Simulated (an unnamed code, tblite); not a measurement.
Cost and result up the ladder for Pt(S2CMe)2 (C4H6PtS4) (15 atoms). Charge 0, multiplicity 1. Geometry: PBE0-D4/def2-SVP.

```xyz
15

Pt    0.0335   -0.0289   -0.0375
S    -1.5949    0.2664   -1.7234
C    -0.8072    1.7116   -2.1026
C    -1.2793    2.6514   -3.1520
S     0.5454    2.0005   -1.1332
H    -0.4393    3.2222   -3.5723
H    -1.8062    2.1119   -3.9517
H    -1.9869    3.3694   -2.7041
S     1.6602   -0.3225    1.6504
C     0.8549   -1.7529    2.0490
C     1.2552   -2.6315    3.1783
S    -0.4803   -2.0563    1.0605
H     0.9462   -3.6701    2.9948
H     2.3410   -2.5847    3.3435
H     0.7578   -2.2863    4.1004
```

The unnamed code on 4 threads of Intel Xeon Platinum 8175M on a shared host; xTB runs through tblite. Times are rough, summed over both states, and most runs start from the orbitals of an earlier one. PBE0-D4/def2-TZVP serves as the yardstick here, not as an exact answer. The other state is a triplet at its own geometry.

In the def2 sets Pt takes a core potential; there is no spin–orbit coupling. The xTB rows come from tblite. B3LYP takes the VWN-RPA correlation.

xTB has no spin-polarisation term.

| level | functions | wall time |
| --- | --- | --- |
| GFN2-xTB | 67 | – |
| GFN1-xTB | 73 | – |
| PBE-D4/def2-TZVP | 348 | 20 s |
| r2SCAN-D4/def2-TZVP (with forces) | 348 | 41 s |
| B3LYP-D4/def2-TZVP | 348 | 55 s |
| PBE0-D4/def2-TZVP | 348 | 61 s |
| BHLYP-D4/def2-TZVP | 348 | 68 s |

Problem. Estimate what each level gives for the triplet − singlet (eV).

Solution. 
```
                            level  triplet − singlet (eV)  difference from PBE0-D4/def2-TZVP (eV)
                         GFN2-xTB                    1.75                                   -0.08
                         GFN1-xTB                    2.00                                    0.17
                 PBE-D4/def2-TZVP                    1.63                                   -0.19
r2SCAN-D4/def2-TZVP (with forces)                    1.65                                   -0.17
               B3LYP-D4/def2-TZVP                    1.85                                    0.02
                PBE0-D4/def2-TZVP                    1.82                                    0.00
               BHLYP-D4/def2-TZVP                    1.97                                    0.15
```
